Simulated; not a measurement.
Ca I, 20 electrons, occupied as [Ar] 4s2. Method: scalar-relativistic Kohn-Sham, LDA (Slater exchange, VWN5 correlation), spin-unpolarised, spherical densities, point nucleus; computed with a radial shooting solver on a logarithmic mesh with Libxc functionals.

Local quantities along the radius. ELF = 1/(1 + alpha^2) is the electron localisation function; alpha = (tau - tau_W)/tau_unif compares the Pauli kinetic energy density with that of the uniform gas; -r V(r) is the screened charge that the Kohn-Sham potential presents (atomic units); s = |grad rho|/(2 (3 pi^2)^(1/3) rho^(4/3)) is the reduced gradient. tau is taken from the large components.

r (bohr),ELF,alpha,-r V(r),s
0.006508,1.000,0.01550,19.58,0.4302
0.007456,1.000,0.01626,19.52,0.4317
0.008543,1.000,0.01720,19.45,0.4345
0.009787,1.000,0.01836,19.37,0.4386
0.01121,1.000,0.01982,19.28,0.4442
0.01285,1.000,0.02164,19.17,0.4514
0.01472,0.999,0.02396,19.05,0.4604
0.01686,0.999,0.02694,18.92,0.4714
0.01932,0.999,0.03083,18.76,0.4848
0.02213,0.999,0.03599,18.59,0.5008
0.02536,0.998,0.04300,18.39,0.5200
0.02905,0.997,0.05272,18.16,0.5428
0.03328,0.996,0.06655,17.92,0.5698
0.03813,0.993,0.08680,17.64,0.6016
0.04369,0.986,0.1173,17.34,0.6385
0.05005,0.974,0.1647,17.00,0.6805
0.05734,0.945,0.2403,16.63,0.7263
0.0657,0.884,0.3626,16.23,0.7718
0.07527,0.762,0.5589,15.79,0.8080
0.08624,0.577,0.8560,15.31,0.8182
0.0988,0.394,1.241,14.80,0.7789
0.1132,0.283,1.592,14.25,0.6743
0.1297,0.258,1.696,13.67,0.5235
0.1486,0.315,1.476,13.05,0.3845
0.1702,0.448,1.110,12.41,0.3074
0.195,0.614,0.7931,11.74,0.2991
0.2234,0.745,0.5853,11.04,0.3402
0.256,0.820,0.4690,10.34,0.4131
0.2933,0.851,0.4188,9.626,0.5101
0.336,0.845,0.4288,8.925,0.6318
0.3849,0.781,0.5299,8.235,0.7792
0.441,0.588,0.8371,7.554,0.9348
0.5053,0.282,1.595,6.881,1.014
0.5789,0.124,2.661,6.223,0.8463
0.6632,0.133,2.558,5.595,0.4676
0.7598,0.330,1.423,4.998,0.2482
0.8705,0.665,0.7094,4.420,0.2633
0.9973,0.833,0.4479,3.862,0.3788
1.143,0.874,0.3799,3.338,0.5278
1.309,0.859,0.4045,2.862,0.7008
1.5,0.787,0.5205,2.442,0.9053
1.718,0.602,0.8125,2.077,1.138
1.969,0.311,1.489,1.760,1.343
2.255,0.129,2.604,1.494,1.359
2.584,0.100,3.001,1.285,1.097
2.96,0.216,1.904,1.129,0.8301
3.392,0.611,0.7977,1.008,0.7995
3.886,0.927,0.2816,0.9044,0.9606
4.452,0.991,0.09469,0.8073,1.250
5.1,0.999,0.03141,0.7125,1.675
5.843,1.000,0.01025,0.6168,2.311
6.695,1.000,0.003234,0.5186,3.306
7.67,1.000,0.0009655,0.4186,4.950
8.787,1.000,0.0002656,0.3206,7.823
10.07,1.000,0.00006523,0.2300,13.15
11.53,1.000,0.00001381,0.1529,23.70
13.21,1.000,2.416e-06,0.09307,46.25

On this mesh the ELF has minima near r = 0.13, 0.58, 2.6 bohr, which separate the shells, and maxima near 0.29 (0.85), 1.1 (0.87).

Time and hardware: the calculation behind this needed 0.09 s of wall time on one thread (processor not recorded).
